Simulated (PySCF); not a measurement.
## Telling isomers of C4H9NO2Si apart by NMR

Theory: NMR shieldings at PBE0/pcSseg-1/GIAO, coordinates at the GFN2-xTB level, in PySCF 2.14.0 with density-fitted response routines (non-relativistic, isolated molecule, equivalent nuclei averaged, a single conformation).

Scale: ¹H (σ = 31.72 ppm) and ¹³C (σ = 186.93 ppm) against TMS (reference shieldings calculated alike). Where no couplings were computed, multiplicities follow the n + 1 count of equivalent neighbours, and m marks all less simple cases (inequivalent or close neighbours, rings, F or P nearby). Shifts are as computed. Against solution values, carbons near 30 ppm lie about +3 ppm off and those near 130 ppm about +5 ppm. Of 1309 compounds with measured shifts, 239 miss one by over three times the rms of a fit or turn the order of signals round; such compounds aren't used in these exercises. OH and NH positions are gas-phase values without hydrogen bonding to other molecules.

(1) Tabulate the signals of `[H]/N=C\[SiH]1OCCCO1`, `C=NC(=C)O[SiH2]OC`, `CO[SiH2]/N=C(/C)C=O` and their relative energies.

(2) What is the quickest way to tell [H]/N=C\[SiH]1OCCCO1 from CO[SiH2]/N=C(/C)C=O?

(3) What is the quickest way to tell C=NC(=C)O[SiH2]OC from CO[SiH2]/N=C(/C)C=O?

(4) What is the quickest way to tell [H]/N=C\[SiH]1OCCCO1 from C=NC(=C)O[SiH2]OC?

## Answers

(1) 
```json
{"SMILES": "[H]/N=C\\[SiH]1OCCCO1", "carbon types": "1×CH 3×CH2", "δC": "190.5, 68.0, 35.4", "δH": "13.26 (br s, 1H), 8.91 (d, 1H), 4.88 (m, 1H), 4.64 (m, 2H), 4.42 (m, 2H), 2.28 (m, 1H), 1.44 (m, 1H)", "E rel. (kcal/mol)": "0.0"}
{"SMILES": "C=NC(=C)O[SiH2]OC", "carbon types": "1×C 2×CH2 1×CH3", "δC": "169.7, 153.7, 79.3, 50.4", "δH": "7.79 (d, 1H), 7.06 (d, 1H), 4.91 (s, 2H), 3.92 (m, 1H), 3.87 (m, 1H), 3.73 (s, 3H)", "E rel. (kcal/mol)": "21.7"}
{"SMILES": "CO[SiH2]/N=C(/C)C=O", "carbon types": "1×C 1×CH 2×CH3", "δC": "187.1, 173.6, 52.1, 29.5", "δH": "9.26 (s, 1H), 5.00 (s, 2H), 4.06 (s, 3H), 2.65 (s, 3H)", "E rel. (kcal/mol)": "17.4"}
```

Energies are electronic energies at PBE0/pcSseg-1 on these geometries, without zero-point or thermal terms, each for the one conformer computed, which needn't be the lowest.

(2) Count the carbon signals: 3 against 4. The first has an sp3 CH2 bonded to O at 68.0 ppm, the second a C=N carbon (C) at 173.6 ppm. Their most deshielded carbons lie at 190.5 and 187.1 ppm.

(3) Both give the same number of carbon signals, but DEPT or the intensities differ. The first has a C=N carbon (CH2) at 153.7 ppm, the second an aldehyde carbonyl carbon (CH) at 187.1 ppm. Their most deshielded carbons lie at 169.7 and 187.1 ppm. In the proton spectra the most deshielded non-exchanging signals are 7.79 (d, 1H) and 9.26 (s, 1H).

(4) Count the carbon signals: 3 against 4. The first has a C=N carbon (CH) at 190.5 ppm, the second an alkene carbon bearing oxygen (C) at 169.7 ppm. In the proton spectra the most deshielded non-exchanging signals are 8.91 (d, 1H) and 7.79 (d, 1H).

Run times: 3 timed runs behind this (PBE0/pcSseg-1 NMR shielding; inputs of 17 atoms) took 51 s to 1.8 min of wall time each, on one thread of Arm Neoverse N1 or Intel Xeon at 2.5 GHz. The hosts were shared with other jobs, which can slow a run.
